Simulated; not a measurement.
Molecule: C$_{5}$H$_{12}$O, charge 0, multiplicity 1. SMILES: C(CCCC)O

Atoms: C1, C2, C3, C4, C5, O6, H7, H8, H9, H10, H11, H12, H13, H14, H15, H16, H17, H18. Bonds: C1-C2, C1-H7, C1-H8, C1-H9, C2-C3, C2-H10, C2-H11, C3-C4, C3-H12, C3-H13, C4-C5, C4-H14, C4-H15, C5-O6, C5-H16, C5-H17, O6-H18.

Optimised bond lengths (Å) and angles (degrees) at several levels: HF/def2-TZVP with the program; SVWN5/def2-TZVP with the program; r2SCAN/def2-TZVP with the program; B3LYP-D3(BJ)/def2-TZVP with the program; PBE0/def2-TZVP with the program.

```csv
coordinate,HF/def2-TZVP,SVWN5/def2-TZVP,r2SCAN/def2-TZVP,B3LYP-D3(BJ)/def2-TZVP,PBE0/def2-TZVP
C1-C2,1.525,1.507,___,1.526,1.519
C1-H7,1.086,1.103,1.094,1.093,1.094
C1-H8,1.085,1.101,1.092,1.091,1.092
C2-C3,1.526,1.509,___,1.527,1.521
C2-H10,1.087,1.106,___,1.095,1.096
C3-H12,1.088,1.108,___,1.096,1.097
C4-C5,1.520,1.504,___,1.521,1.516
C4-H14,1.086,1.106,___,1.094,1.095
C2-C1-H7,111.2,111.1,___,111.1,111.2
C2-C1-H8,111.2,112.2,111.6,111.5,111.6
H7-C1-H8,107.8,107.6,107.8,107.7,107.7
H7-C1-H9,107.7,107.2,107.5,107.5,107.5
C1-C2-C3,113.1,112.8,112.8,113.0,113.1
```

Task: Some entries are withheld; supply them.

Result: 
- C1-C2, r2SCAN/def2-TZVP: 1.523
- C2-C3, r2SCAN/def2-TZVP: 1.525
- C2-H10, r2SCAN/def2-TZVP: 1.097
- C3-H12, r2SCAN/def2-TZVP: 1.098
- C4-C5, r2SCAN/def2-TZVP: 1.519
- C4-H14, r2SCAN/def2-TZVP: 1.096
- C2-C1-H7, r2SCAN/def2-TZVP: 111.0
